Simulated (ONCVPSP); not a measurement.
**Cf: ONCV pseudisation with PBEsol, scalar-relativistic reference atom.**

```json
{
  "Element": "Cf (Z = 98)",
  "Generator": "ONCVPSP 4.0.1",
  "Type": "optimised norm-conserving Vanderbilt (ONCV)",
  "Functional": "PBEsol",
  "Relativity": "scalar-relativistic",
  "Frozen core": "[Xe] 4f14 5d10",
  "Valence charge": "20",
  "Reference configuration": "5f9 6s2 6p6 6d1 7s2",
  "Partial waves": "6s+7s: rc 1.75 bohr, ncon 4, nbas 9, qcut 8 1/bohr, 2 projectors; 6p: rc 1.80 bohr, ncon 4, nbas 8, qcut 5.4 1/bohr, 2 projectors, debl 1.6 Ha; 6d: rc 2.55 bohr, ncon 4, nbas 7, qcut 3.4 1/bohr, 2 projectors, debl 3.8 Ha; 5f: rc 1.50 bohr, ncon 4, nbas 9, qcut 11.2 1/bohr, local",
  "Local potential": "the f channel",
  "Core correction": "none"
}
```

All-electron outer shells of the reference configuration (PBEsol, scalar-relativistic, ld1.x):

```
shell  level (eV)  outermost node (bohr)  outermost maximum (bohr)
   5d     -131.60                   0.39                      0.71
   6s      -60.19                   0.69                      1.18
   6p      -27.14                   0.79                      1.42
   5f       -8.32                   0.38                      0.86
   7s       -4.72                   1.54                      3.13
   6d       -1.83                   0.94                      2.20
```

(1) Is a potential produced?

## Answers

(1) No. ONCVPSP 4.0.1 stopped with "ERROR pspot: first pseudo wave function has node, program will stop": the optimised pseudo-wave of the first projector has a node, so the radial equation cannot be inverted for a potential. It happened in the s channel.

The ONCVPSP run behind this lasted 0.28 s of wall time on one thread (processor not recorded).
